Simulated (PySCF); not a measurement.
Compound: C5H10AlO3 (charge -1).
SMILES with atom numbers: `[O:1]=[C:2]([O-:3])[C@H:4]1[CH2:5][CH2:6][CH2:7][O+:8]1[AlH3-:9]` (hydrogens: H10 on C4; H11, H12 on C5; H13, H14 on C6; H15, H16 on C7; H17, H18, H19 on Al9)

The calculation used PBE0-D3(BJ)/def2-SVP geometry optimisation, gas phase (PySCF 2.14.0).

(1) Give the optimised bond lengths and angles.

Results:

(1) 
```
            bond  length (bohr)   order
           O1=C2          2.348  double
           C2–O3          2.344  single
           C2–C4          2.951  single
           C4–C5          2.868  single
           C5–C6          2.896  single
           C6–C7          2.901  single
           C7–O8          2.721  single
          O8–Al9          3.628  single
           C4–O8          2.766  single
          C4–H10          2.076  single
          C5–H11          2.084  single
          C5–H12          2.074  single
          C6–H13          2.076  single
          C6–H14          2.080  single
          C7–H15          2.071  single
          C7–H16          2.081  single
Al9–H17, Al9–H19          3.048  single
         Al9–H18          3.070  single
```

Bonds in one row agree within 0.02 bohr and their mean is given. Orders are formal, as drawn. A selection of angles:
```
      angle  degrees
   O1–C2–O3    131.7
   O1–C2–C4    116.2
   O3–C2–C4    112.0
   C2–C4–C5    110.2
   C2–C4–O8    112.4
  C2–C4–H10    110.9
   C5–C4–O8    101.2
  C5–C4–H10    115.1
  O8–C4–H10    106.7
   C4–C5–C6    101.5
  C4–C5–H11    111.0
  C4–C5–H12    110.1
  C6–C5–H11    111.0
  C6–C5–H12    113.6
 H11–C5–H12    109.5
   C5–C6–C7    104.1
  C5–C6–H13    109.9
  C5–C6–H14    112.7
  C7–C6–H13    109.3
  C7–C6–H14    112.0
 H13–C6–H14    108.7
   C6–C7–O8    105.6
  C6–C7–H15    111.9
  C6–C7–H16    113.5
  O8–C7–H15    107.2
  O8–C7–H16    107.1
 H15–C7–H16    111.0
  C7–O8–Al9    119.7
   C4–O8–C7    107.9
  C4–O8–Al9    122.0
 O8–Al9–H17    102.2
 O8–Al9–H18    103.0
 O8–Al9–H19    104.7
H17–Al9–H18    113.1
H17–Al9–H19    116.8
H18–Al9–H19    114.7
```

Torsions: O1–C2–C4–C5 -99° (anticlinal); C2–C4–C5–C6 76° (synclinal); C4–C5–C6–C7 31° (synclinal); C5–C6–C7–O8 -7° (synperiplanar); C6–C7–O8–Al9 125° (anticlinal); C2–C4–O8–C7 -77° (synclinal).

The C–O distances run from 1.240 Å (C2–O3, drawn single in one of several resonance forms) to 1.463 Å (C4–O8, drawn single), a spread of 0.223 Å. The C–C distances run from 1.518 Å (C4–C5, drawn single) to 1.561 Å (C2–C4, drawn single), a spread of 0.043 Å. Of the pairs four or more bonds apart, O1···C7 is among the closest relative to their van der Waals radii: 2.88 Å, 89 % of the sum of Bondi's values. Al9 (aluminium bonded to O and 3 H) is distorted tetrahedral (angles from 102.2° to 116.8°). O8 (oxygen bonded to Al and 2 C) has angles 122.0°, 119.7° and 107.9°, sum 349.6°, 0.30 Å off the plane of its three neighbours. C2 (carboxylate carbon) is planar (angles 131.7°, 116.2° and 112.0°, sum 359.8°, 0.03 Å off the plane of its three neighbours). The 5-membered ring C4–C5–C6–C7–O8 has internal angles of 101.2° to 107.9° (sum 520°, against 540° for a flat polygon); it is puckered, 0.19 Å rms from its mean plane, widest ring torsion 43°.

Point group: C1 (no symmetry element, even within 0.4 Å). Stationary, but not proved a minimum. The geometry's basis has no diffuse functions, a weakness for an anion.

One conformer stands for the species.

Timing: the PBE0-D3(BJ)/def2-SVP geometry optimisation behind this (19 atoms in its input) took 22 min (wall time) on one thread of Arm Neoverse N1, with a peak memory of 0.85 GiB. The host was shared with other jobs.
